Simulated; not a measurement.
Gas-phase electronic energies from the program, PBE0-D4/def2-TZVP geometries. CCSD(T)/CBS is the MP2 limit (def2-TZVPP, def2-QZVPP) plus CCSD(T) − MP2 in def2-TZVPP, frozen cores. This one scheme is used for every species. DFT in def2-TZVPP. For Ge outer-core shells are correlated without core-valence functions, which leaves a few kJ/mol of doubt a bond. Scalar relativity is left out up to krypton.

Consider the formal exchange of groups at a Ge–Al bond: `[F][GeH]([AlH2])[SiH3]` + CH₄ → `[CH3][GeH]([F])[SiH3]` + `[AlH3]`.

`[F][GeH]([AlH2])[SiH3]`:

Cartesian coordinates in Å:
```
F -1.372 -1.421 1.228
Ge -0.096 -0.268 0.825
Al 1.779 -1.534 -0.216
Si -1.173 1.402 -0.511
H 0.276 0.372 2.187
H 3.093 -0.734 -0.606
H 1.642 -3.084 -0.510
H -2.340 1.982 0.202
H -0.186 2.476 -0.803
H -1.624 0.808 -1.797
```

CH₄:

```xyz
5

C     0.000    0.000    0.000
H     0.624    0.117   -0.886
H     0.030    0.916    0.589
H     0.373   -0.830    0.600
H    -1.027   -0.204   -0.303
```

`[CH3][GeH]([F])[SiH3]`:

Z-matrix (Å, degrees):
```
C
Ge 1 1.944
H 1 1.090 2 110.1
H 1 1.092 2 110.2 3 -120.2
H 1 1.091 2 109.6 3 120.0
F 2 1.757 1 105.5 3 -62.4
Si 2 2.388 1 115.0 3 53.7
H 2 1.543 1 111.4 3 -175.6
H 7 1.485 2 110.3 1 -174.7
H 7 1.486 2 109.6 1 -53.7
H 7 1.488 2 109.0 1 65.5
```

`[AlH3]`:

Z-matrix (Å, degrees):
```
Al
H 1 1.586
H 1 1.586 2 120.0
H 1 1.586 2 120.0 3 -179.9
```

```csv
level,ΔE (kJ/mol)
PBE-D4,51.0
CCSD/def2-TZVPP,34.4
```

What does CCSD(T)/CBS give? (Best estimate.)

Computed: +38.0 kJ/mol. The listed levels differ from it by 13.0, -3.6 kJ/mol.

Largest T1 diagnostic among the species: 0.013.

From PBE to PBE0 (25 % exact exchange), in def2-TZVPP and without D4, ΔE moves by −4.6 kJ/mol.

CCSD(T)/CBS has its own doubt, a few kJ/mol and more with outer-core shells, so smaller differences from it don't rank the levels.

Wall times of runs on species here (4 to 11 atoms): PBE-D4/def2-TZVPP single point (4 runs), 0.3 to 2.8 s each on 2 to 4 threads; CCSD(T)/def2-QZVPP single point (2 runs), 4.8 to 4.9 s each on 2 threads; PBE0-D4/def2-TZVP relaxation (4 runs), 0.85 to 45 s each on 2 to 4 threads; CCSD(T)/def2-TZVPP single point (4 runs), 0.55 s to 3.7 min each on 2 to 4 threads. The processor was Arm Neoverse V1 (where recorded). Some hosts were shared with other jobs. The program was a development build.
